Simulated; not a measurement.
A nudged elastic band was laid between two geometries of CH4 + Cl3HSi (10 atoms, charge 0, multiplicity 1).

Theory: RKS PBE-D4/def2-SVP.

```json
{
  "movable images": "7",
  "climbing image": "yes",
  "spring": "5.0 eV/Å²",
  "optimiser": "quadratic models (default)",
  "start path": "through a guess of the saddle point",
  "force threshold": "0.03 eV/Å",
  "iteration limit": "60",
  "end points": "relaxed"
}
```

First end point:

```xyz
10
Properties=species:S:1:pos:R:3
Si -1.296 1.301 0.401
H -1.625 -0.070 0.879
Cl -1.095 1.297 -1.650
Cl -2.810 2.596 0.928
Cl 0.466 1.938 1.260
H 0.271 -1.589 -0.802
C 1.272 -1.414 -0.363
H 1.730 -0.532 -0.848
H 1.908 -2.303 -0.530
H 1.178 -1.225 0.723
```

Last end point:

```xyz
10
Properties=species:S:1:pos:R:3
Si -0.008 1.074 0.267
H -1.911 -1.481 -1.243
Cl -0.864 1.300 -1.608
Cl -1.524 0.806 1.647
Cl 1.000 2.825 0.720
H -2.047 -2.154 -0.895
C 1.160 -0.372 0.277
H 1.963 -0.214 -0.470
H 0.611 -1.301 0.026
H 1.618 -0.483 1.280
```

What changes between the two ends?

Bonds broken: Si1–H2, H6–C7. Bonds formed: Si1–C7, H2–H6. CH4 + Cl3HSi becomes CH3Cl3Si + H2.

What energy profile does the band end with?

The forces met the threshold. The highest image is number 4 of 0 to 8, 2.91 eV above the first end and 2.80 eV above the last; the last end lies 0.10 eV above the first. Neighbouring images differ by up to 2.4 eV, so the band resolves the path poorly. A vibrational analysis at the climbing image gives one clearly imaginary mode, 1281i cm⁻¹: a first-order saddle point. The orbitals stay closed-shell, which can raise the energy where a bond breaks towards radicals; this wasn't checked here.

```csv
image,path coordinate (Å),energy (eV),Si1–H2 (Å),H6–C7 (Å),Si1–C7 (Å)
0,0.00,0.00,1.49,1.11,3.81
1,1.29,0.03,1.49,1.11,3.96
2,2.57,0.08,1.49,1.10,3.75
3,3.85,0.91,1.49,1.10,3.03
4,5.14,2.91,1.65,1.36,2.15
5,6.45,0.52,2.58,2.33,1.89
6,7.77,0.11,3.34,3.47,1.86
7,9.09,0.11,3.87,4.63,1.86
8,10.41,0.10,3.53,3.85,1.86
```

What is the geometry of the highest image?


```xyz
10
Properties=species:S:1:pos:R:3:forces:R:3
Si -0.601 0.728 -0.022 0.00 0.00 0.00
H -1.511 -0.549 -0.540 0.00 0.00 0.00
Cl -0.923 1.582 -1.895 0.00 0.00 0.00
Cl -1.910 0.871 1.593 0.00 0.00 0.00
Cl 0.863 2.104 0.673 0.00 0.00 0.00
H -0.421 -0.870 -0.296 0.00 0.00 0.00
C 0.889 -0.824 0.083 0.00 0.00 0.00
H 1.660 -0.391 -0.579 0.00 0.00 0.00
H 0.783 -1.908 -0.167 0.00 0.00 0.00
H 1.171 -0.744 1.149 0.00 0.00 0.00
```

The run took 8.4 min on 2 threads of Arm Neoverse V1 (shared host), peak memory 0.16 GiB.
